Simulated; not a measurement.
Values are calculated unless marked as measured or tabulated.
Correlation energies from several functionals, in hartree. Species: Eu [Xe] 4f7 6s2; Ga2+ [Ar] 3d10 4s1; N3+ [He] 2s2. Level of theory: non-relativistic Kohn-Sham, exchange-only B88, spin-polarised, spherical densities, point nucleus (a radial shooting solver on a logarithmic mesh with Libxc functionals). Every spin shell is full or empty, so the densities are truly spherical. Functionals are evaluated on that one density, not self-consistently.

functional       Eu     Ga2+        N3+
PW92        -6.1708  -2.6610   -0.29209
PZ          -6.1640  -2.6562   -0.29167
Wigner      -3.2890  -1.5303   -0.20354
PBE         -3.5196  -1.4018  -0.098619
PBEsol      -3.9674  -1.6048   -0.12179
LYP         -3.2438  -1.4180   -0.11999
P86         -3.9829  -1.5890   -0.11432
PW91        -3.7928  -1.5243   -0.11314
revTPSS     -3.5606  -1.4239   -0.10525
SCAN        -3.5667  -1.4121  -0.099915
r2SCAN      -3.5832  -1.4205   -0.10023

Cost: 3 timed runs behind this needed 0.14 to 0.42 s of wall time each, on one thread (processor not recorded).
